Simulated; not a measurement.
Consider the cleavage of the Ge–Ge bond: `[F][Ge]([F])([F])[GeH3]` + `CN[SiH2]F` → `C[N]([GeH3])[SiH2]F` + `[F][GeH]([F])[F]`.

Isolated molecules relaxed with PBE0-D4/def2-TZVP; ΔE leaves out vibrations. CBS: MP2 limit from def2 TZ/QZ plus the TZ coupled-cluster correction, frozen cores. Functionals use def2-TZVPP. B3LYP here is the variant with VWN-RPA as its local correlation; programs differ in this. For Ge outer-core shells are correlated without core-valence functions, which leaves a few kJ/mol of doubt a bond. Scalar relativity is left out up to krypton. Each species was taken in one conformer, which may not be the lowest.

`[F][Ge]([F])([F])[GeH3]`:

Z-matrix (Å, degrees):
```
Ge
F 1 1.720
F 1 1.720 2 104.8
F 1 1.720 2 104.8 3 -110.0
Ge 1 2.419 2 113.8 3 125.0
H 5 1.529 1 107.1 2 -60.0
H 5 1.529 1 107.1 2 60.0
H 5 1.529 1 107.1 2 180.0
```

`CN[SiH2]F`:

```xyz
10

C    -1.203   -0.359   -0.638
N     0.033   -0.620    0.071
Si    1.097    0.559    0.658
F     2.012    1.257   -0.463
H    -1.097   -0.440   -1.725
H    -1.994   -1.044   -0.318
H    -1.543    0.655   -0.415
H     0.362   -1.568   -0.017
H     2.031   -0.098    1.600
H     0.301    1.659    1.247
```

`C[N]([GeH3])[SiH2]F`:

Z-matrix (Å, degrees):
```
C
N 1 1.459
H 1 1.094 2 110.5
H 1 1.096 2 111.1 3 -118.8
H 1 1.096 2 112.4 3 120.2
Ge 2 1.849 1 115.2 3 171.7
Si 2 1.698 1 120.4 3 -17.9
H 6 1.532 2 107.8 1 -179.4
H 6 1.540 2 107.6 1 -58.7
H 6 1.541 2 109.6 1 59.6
F 7 1.605 2 113.6 1 -78.9
H 7 1.483 2 109.1 1 38.1
H 7 1.480 2 108.8 1 163.0
```

`[F][GeH]([F])[F]`:

Z-matrix (Å, degrees):
```
Ge
F 1 1.707
F 1 1.707 2 106.4
F 1 1.707 2 106.4 3 113.1
H 1 1.516 2 112.4 3 -123.4
```

(1) Is it downhill or uphill in electronic energy at CCSD(T)/CBS, and by how much? (Best estimate.)

(2) What do these levels give: BLYP-D4, PBE0-D4, r2SCANh-D4, ωB97X-V, BLYP, PBE0, B3LYP, CAM-B3LYP, HF/def2-SVP, CCSD(T)/def2-SVP, SCS-MP2/def2-TZVPP, MP2/def2-QZVPP? (Estimate.)

Largest T1 diagnostic among the species: 0.013.

Answers

(1) The program gave: Uphill: ΔE = +7.1 kcal/mol.

(2) The program gave: BLYP-D4 10.5, PBE0-D4 10.1, r2SCANh-D4 9.2, ωB97X-V 7.9, BLYP 12.8, PBE0 11.0, B3LYP 11.4, CAM-B3LYP 9.8, HF/def2-SVP 6.1, CCSD(T)/def2-SVP 4.2, SCS-MP2/def2-TZVPP 4.4, MP2/def2-QZVPP 5.4 kcal/mol.

From PBE to PBE0 (25 % exact exchange), in def2-TZVPP and without D4, ΔE moves by −1.5 kcal/mol. Leaving LDA and LC-ωPBE aside and taking each functional with its dispersion term where it has one, the values, not all of them listed here, spread over 4.3 kcal/mol, from B97M-V to PBE-D4. LDA lies −1.7 kcal/mol from PBE without D4.

Wall times of runs on species here (5 to 13 atoms): BLYP-D4/def2-TZVPP single point (4 runs), 1.1 to 8 s each on 2 to 4 threads, plus one NVIDIA H100 GPU for one of the runs; B97M-V/def2-TZVPP single point (4 runs), 4 to 25 s each on 2 to 4 threads, plus one NVIDIA H100 GPU for one of the runs; wB97X-V/def2-TZVPP single point (4 runs), 3 to 17 s each on 2 to 4 threads, plus one NVIDIA H100 GPU for one of the runs; PBE0-D4/def2-TZVP vibrational analysis (4 runs), 39 s to 3.2 min each on 2 to 4 threads, plus one NVIDIA H100 GPU for one of the runs. They ran on AMD EPYC 7R13 or Arm Neoverse V2 (where recorded). Some hosts and some GPUs were shared, so the times are rough. The program was a development build.
